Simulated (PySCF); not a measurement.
# U⁸⁴⁺: ionisation energy

U⁸⁴⁺ [He] 2s2 2p4 (3P) → U⁸⁵⁺ [He] 2s2 2p3 (4S), as a difference of total energies. Computed with PySCF 2.14 in an uncontracted even-tempered set (18 s from 70 bohr⁻², ratio 2.2; 13 p from 91 bohr⁻², ratio 2.2; 5 d from 350 bohr⁻², ratio 2.4; 5 f from 520 bohr⁻², ratio 2.4; 4 g from 780 bohr⁻², ratio 2.4), with the spin-free X2C one-electron Hamiltonian (Gaussian nucleus). Correlated levels: nothing frozen; virtual orbitals above 40 to 60 times the deepest correlated orbital energy dropped. The calculations carry no spin-orbit coupling.

```tsv
method	ionisation energy (eV)
UHF	27280.1
LDA	27267.7
PBE	27284.2
PBE0	27283.6
r2SCAN	27288.5
MN15	27273.1
M06-2X	27278.2
MP2 (all electrons)	27282.1
SCS-MP2 (all electrons)	27282.2
```

Spin-orbit coupling is strong in these open shells (close to jj coupling). The scalar numbers leave it out and a first-order estimate fails, so it can dominate the gap to the real levels.

For this ion Breit and QED terms and the two-electron picture change, all absent here, outweigh the differences among the correlated methods.

For comparison: 26150 ± 200 eV (theoretical estimate listed by NIST; NIST Atomic Spectra Database, ionization energies).
